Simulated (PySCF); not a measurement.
A species of formula C2H8N2Si has this rotational fingerprint, computed with PySCF 2.14.0, PBE0-D3(BJ)/def2-SVP geometry optimisation, gas phase:

| Property | Result |
| --- | --- |
| Rotational constants | A = 13670, B = 1675, C = 1596 MHz |
| Dipole components | \|μa\| = 1.01 D, \|μb\| = 0.96 D, \|μc\| = 1.01 D |
| Inertial defect | -22.06 u·Å² |
| κ | -0.99 |

**Question.** Which structure is it? (One computed conformer of each.)
A. `[CH2:1]=[CH:2][SiH:3]([NH2:4])[NH2:5]` with C1–C2–Si3–N4 -21°, C2–Si3–N4–H -46° and 170°, C2–Si3–N5–H -51° and 91°
B. `[CH3:1]/[CH:2]=[N:3]/[SiH2:4][NH2:5]` with C2–N3–Si4–N5 124°, N3–Si4–N5–H -73° and 66°
C. `[CH2:1]1[CH2:2][NH:3][SiH2:4][NH:5]1` with N5–C1–C2–N3 -40°, C1–C2–N3–Si4 31°, C2–N3–Si4–N5 -12°, N3–Si4–N5–C1 -12°

**Answer.** B. It is C/C=N/[SiH2]N, a near-prolate asymmetric top, point group C1. The candidates at the same level (rigid rotor, commonest isotopes):

```json
{"SMILES": "C=C[SiH](N)N", "A (MHz)": "5676", "B (MHz)": "2893", "C (MHz)": "2288", "μa (D)": "0.11", "μb (D)": "0.05", "μc (D)": "0.50", "Δ (u·Å²)": "-42.84", "point group": "C1", "rotor": "asymmetric top"}
{"SMILES": "C1CN[SiH2]N1", "A (MHz)": "6361", "B (MHz)": "4493", "C (MHz)": "2874", "μa (D)": "0.81", "μb (D)": "0.00", "μc (D)": "0.00", "Δ (u·Å²)": "-16.06", "point group": "C2", "rotor": "asymmetric top"}
{"SMILES": "C/C=N/[SiH2]N", "A (MHz)": "13670", "B (MHz)": "1675", "C (MHz)": "1596", "μa (D)": "1.01", "μb (D)": "0.96", "μc (D)": "1.01", "Δ (u·Å²)": "-22.06", "point group": "C1", "rotor": "near-prolate asymmetric top"}
```

`C1CN[SiH2]N1` has B 168 % too high; `C=C[SiH](N)N` has B 73 % too high. No structure here is proved a minimum.

Timing: 3 timed runs behind this (PBE0-D3(BJ)/def2-SVP geometry optimisation; inputs of 13 atoms) took 21 to 40 s of wall time each, on one thread of Arm Neoverse V2 (where recorded). Some hosts were shared with other jobs.
